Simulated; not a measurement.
Consider the silylene formation by 1,1-elimination: `CN(C)[Si](O)(O)O` → `OO` + `CN(C)[Si]O`.

Isolated molecules relaxed with PBE0-D4/def2-TZVP; ΔE leaves out vibrations. CCSD(T)/CBS adds triple-zeta CCSD(T) − MP2 to the extrapolated MP2 energy (def2 sets, frozen cores). This one scheme is used for every species. DFT in def2-TZVPP. Each species was taken in one conformer, which may not be the lowest.

CCSD(T)/CBS gives +705.2 kJ/mol.

**Question.** Another level gave +694.0 kJ/mol. Which?
A. CCSD(T)/def2-TZVPP
B. PBE0/def2-TZVPP
C. BHLYP-D4/def2-TZVPP
D. PBE/def2-TZVPP

**Answer.** A. CCSD(T)/def2-TZVPP 694.0, PBE0 678.2, PBE 634.1, BHLYP-D4 724.0 kJ/mol.

**Question.** What do rigid-rotor, harmonic-oscillator terms from PBE0-D4/def2-TZVP frequencies (298.15 K, 1 bar) make of the CCSD(T)/CBS value? (Estimate.)

**Answer.** The calculation gave: ΔZPE = -8.8 kJ/mol, ΔH = +698.9 kJ/mol, ΔS = 161 J/(mol·K), ΔG = +650.9 kJ/mol. Modes under 50 cm⁻¹ make the entropy rough.

Largest T1 diagnostic among the species: 0.013.

In def2-TZVPP, CCSD(T) changes the Hartree–Fock value by −40.4 kJ/mol (the triples alone add −8.6 kJ/mol) and MP2 by −7.1 kJ/mol. From BLYP to BHLYP (50 % exact exchange), in def2-TZVPP and without D4, ΔE moves by +95.0 kJ/mol.

Wall-clock times of runs on species here: PBE0-D4/def2-TZVP vibrational analysis (3 runs), 4 s to 3.2 min each. They ran on 2 to 4 threads of AMD EPYC 7R13 or Intel Xeon 6975P-C (where recorded), plus one NVIDIA H100 GPU for one of the runs. Some shared hosts and GPUs; development build.
